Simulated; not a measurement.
Problem. Coulomb parameter of the 5d shell of the osmium ion Os+ in the model configuration [Xe] 4f14 5d4 6s1 6p2, as a second difference U = [E(n + 0.25) + E(n - 0.25) - 2 E(n)] / (0.25)^2 with all orbitals relaxed. "Bare": the charge of the atom changes with n. "Screened": the 6p shell takes up the change at fixed total charge, which measures U(5d,5d) + U(6p,6p) - 2 U(5d,6p). Calculated with a radial shooting solver on a logarithmic mesh with Libxc functionals: Dirac Kohn-Sham, PBE, spin-unpolarised, spherical densities, finite nucleus; open shells are shared between the two j in proportion to 2j + 1; Fermi nuclear charge, rms radius 5.4126 fm. Estimate both.

Solution. U(bare) = 10.861 eV, U(screened by 6p) = 2.206 eV, against the Slater integral F0(5d,5d) = 15.018 eV with frozen orbitals.

Run times: 5 timed runs behind this needed 0.17 to 0.18 s of wall time each (median 0.17 s), on one thread (processor not recorded).
